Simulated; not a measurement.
Values are calculated unless marked as measured or tabulated.
Question: Species: At61+. Configuration: [Ar] 3d6 (the NIST ground configuration). Level of theory: Dirac Kohn-Sham, exchange-only PBE, spin-unpolarised, spherical densities, finite nucleus; open shells fill j = l - 1/2 first; Fermi nuclear charge, rms radius 5.5391 fm (a radial shooting solver on a logarithmic mesh with Libxc functionals).

Spin-orbit splittings of the eigenvalues, e(l+1/2) - e(l-1/2), with zeta = 2 splitting/(2l+1) and mean radii in bohr:

| shell | occ. | splitting (eV) | zeta (eV) | <r> j=l-1/2 | <r> j=l+1/2 |
|---|---|---|---|---|---|
| 2p | 6 | 2624 | 1749 | 0.05172 | 0.06088 |
| 3p | 6 | 648.0 | 432.0 | 0.1495 | 0.1643 |
| 3d | 6 | ? | ? | 0.1412 | 0.1456 |
| 4p | 0 | 238.6 | 159.0 | 0.3009 | 0.3210 |

Estimate the 3d splitting.

Answer: 141.6 eV (zeta = 56.66 eV).

Run time: the run behind this needed 0.07 s on one thread (processor not recorded).
